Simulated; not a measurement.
All-electron atom: Nd in [Xe] 4f4 6s1.5 5d0.5 (fractional occupations, a model configuration).

All-electron calculation, scalar-relativistic Kohn-Sham, BP86, spin-polarised, spherical densities, finite nucleus; open shells are filled with parallel spins first (spin-orbit coupling, left out, can overturn this in heavy ions); Fermi nuclear charge, rms radius 4.9123 fm. Program: a radial shooting solver on a logarithmic mesh with Libxc functionals.

Energy parts (hartree):
part                       energy
total                  -9624.9915
kinetic                10242.8719
electron-nucleus      -23376.2389
Hartree                 3732.1162
exchange-correlation    -223.7407

Orbitals (lengths in bohr, moments of r in powers of bohr; r(max) is where P^2 peaks):
| orbital | occ. | eigenvalue (hartree) | r(max) |
|---|---|---|---|
| 1s up | 1 | -1595.049 | 0.01510 |
| 1s down | 1 | -1595.049 | 0.01510 |
| 2s up | 1 | -257.9545 | 0.08549 |
| 2s down | 1 | -257.9537 | 0.08549 |
| 2p up | 3 | -230.6122 | 0.06891 |
| 2p down | 3 | -230.6117 | 0.06891 |
| 3s up | 1 | -55.95069 | 0.2438 |
| 3s down | 1 | -55.91280 | 0.2437 |
| 3p up | 3 | -47.32528 | 0.2387 |
| 3p down | 3 | -47.28760 | 0.2387 |
| 3d up | 5 | -35.34757 | 0.1961 |
| 3d down | 5 | -35.31824 | 0.1960 |
| 4s up | 1 | -11.13832 | 0.5651 |
| 4s down | 1 | -11.03501 | 0.5649 |
| 4p up | 3 | -8.31380 | 0.5899 |
| 4p down | 3 | -8.20978 | 0.5896 |
| 4d up | 5 | -4.29797 | 0.6187 |
| 4d down | 5 | -4.19326 | 0.6182 |
| 5s up | 1 | -1.48785 | 1.316 |
| 5s down | 1 | -1.41800 | 1.325 |
| 5p up | 3 | -0.80949 | 1.494 |
| 5p down | 3 | -0.75275 | 1.508 |
| 6s up | 1 | -0.13388 | 3.766 |
| 6s down | 0.5 | -0.10958 | 3.891 |
| 4f up | 4 | -0.07319 | 0.6627 |
| 5d up | 0.5 | -0.07191 | 2.268 |
| 5d down | 0 | -0.04139 | 2.344 |

The highest occupied level is 5d up at -1.957 eV. The density falls to 0.001 e/bohr^3 at r = 5.22 bohr. The electron density at the nucleus is 4.726e+05 e/bohr^3 (large components only). The spin density at the nucleus is 9.471 e/bohr^3 (1s 0.043, 2s -0.278, 3s -5.478, 4s -0.514, 5s 5.789, 6s 9.908).

Run time: the run behind this took 0.29 s (wall time) on one thread (processor not recorded).
